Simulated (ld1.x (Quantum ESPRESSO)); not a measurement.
## Building the TM potential for Am (PBE, fully relativistic).

- Element: Am
- Generator: ld1.x (Quantum ESPRESSO) 7.5
- Type: norm-conserving Troullier–Martins (Kleinman–Bylander form)
- Functional: PBE
- Relativity: fully relativistic
- Frozen core: [Xe] 4f14 5d10 5f6
- Valence charge: 11
- Reference configuration: 6s2 6p6 6d2 7s1 7p0
- Partial waves: 6p (bound): rc 2.05 bohr; 6d (bound): rc 3.90 bohr; 6s (bound): rc 1.50 bohr
- Local potential: the s channel
- Core correction: none

Open shells are filled in proportion to 2j + 1 (rel_dist='average').

Occupied shells without a wave of their own: 7s. They enter only through the test configuration that unscreens the potential.

All-electron outer shells of the reference configuration (PBE, scalar-relativistic, ld1.x):

| shell | level (eV) | outermost node (bohr) | outermost maximum (bohr) |
| --- | --- | --- | --- |
| 5d | -114.90 | 0.41 | 0.75 |
| 6s | -53.22 | 0.73 | 1.26 |
| 6p | -24.60 | 0.83 | 1.50 |
| 5f | -5.23 | 0.41 | 0.95 |
| 7s | -4.17 | 1.64 | 3.35 |
| 6d | -1.70 | 1.00 | 2.33 |
| 7p | -1.04 | 2.11 | 5.06 |

Problem. Does the generator finish with these settings?

Solution. Yes, a potential is produced.

Problem. What does a ghost test show?

Solution. No extra level below or beside the all-electron valence levels (p1/2, p3/2, d3/2, d5/2, s, f tested).

Problem. Tests: 6s2 6p6 6d1 7s2 7p0; 6s2 6p6 6d1 7s1 7p0; 6s2 6p6 6d1 7s0 7p0; 6s2 6p6 6d1 7s0 7p1; 6s2 6p6 6d0 7s2 7p0; 6s2 6p6 6d0 7s2 7p1; 6s2 6p6 6d1 7s1.5 7p0. Which has the largest error in its energy relative to the reference configuration, and how large is it?

Solution. 6s2 6p6 6d1 7s0 7p0, with -148 meV (all-electron minus pseudo) on +17.29 eV.

Time and hardware: the calculation behind this took 6.6 s of wall time on one thread (processor not recorded).
